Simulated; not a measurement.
Reactions of C₂H₉BOSi, SMILES `CB[SiH2]OC`.

Calculated with an electronic-structure code (gas phase, PBE0-D4/def2-TZVP geometries, no zero-point term in ΔE). CBS: MP2 limit from def2 TZ/QZ plus the TZ coupled-cluster correction, frozen cores. This one scheme is used for every species. Functionals use def2-TZVPP. Triplets are unrestricted, without spin–orbit coupling. For Se outer-core shells are correlated without core-valence functions, which leaves a few kJ/mol of doubt a bond. Scalar relativity is left out up to krypton. Each species was taken in one conformer, which may not be the lowest.

| reaction | r2SCAN-D4 (kJ/mol) | CCSD/CBS(def2) (kJ/mol) | B2PLYP (kJ/mol) | HF/CBS(def2) (kJ/mol) | CCSD(T)/CBS(def2) (kJ/mol) |
| --- | --- | --- | --- | --- | --- |
| `CB[SiH2]OC` → `[CH2]` (triplet) + `CB[SiH2]O` | 361 | 370 | 374 | 244 | 381 |
| `CB[SiH2]OC` + `BNC(O)F` → `BN[SiH2]OC` + `CBC(O)F` | -91 | -100 | -100 | -105 | -99 |
| `CB[SiH2]OC` → `CBOC` + `[SiH2]` | 165 | 142 | 136 | 129 | 145 |
| `CB[SiH2]OC` + NH₃ → `CO[SiH2]N` + `BC` | -85 | -91 | -94 | -109 | -89 |
| `CB[SiH2]OC` + `O[SiH2]F` → `CBO[SiH2]F` + `CO[SiH3]` | -161 | -165 | -170 | -186 | -163 |
| `CB[SiH2]OC` + `O[SiH2]S[SiH2]Cl` → `CB[SiH2]O` + `CO[SiH2]S[SiH2]Cl` | 9 | 8 | 8 | 7 | 8 |
| `CB[SiH2]OC` → `B[SiH2]OCC` | 43 | 36 | 38 | 28 | 37 |
| `CB[SiH2]OC` → `COB(C)[SiH3]` | -69 | -61 | -66 | -48 | -65 |
| `CB[SiH2]OC` + H₂Se → `CO[SiH2][SeH]` + `BC` | -85 | -90 | -90 | -97 | -90 |
| `CB[SiH2]OC` → `BOC(C)[SiH3]` | -26 | -28 | -32 | -22 | -32 |

Largest T1 diagnostic: 0.014, for `[SiH2]`.

Wall times of runs on species here (3 to 14 atoms): PBE0-D4/def2-TZVPP single point (21 runs), 0.25 to 5.5 s each on 2 to 4 threads, plus one NVIDIA H100 GPU for one of the runs; CCSD(T)/def2-TZVPP single point (21 runs), 0.35 s to 6.2 min each on 2 to 4 threads, plus one NVIDIA H100 GPU for 2 of the runs. They ran on various AMD EPYC, Arm Neoverse and Intel Xeon processors (where recorded). Some hosts and some GPUs were shared, and the program was a development build.
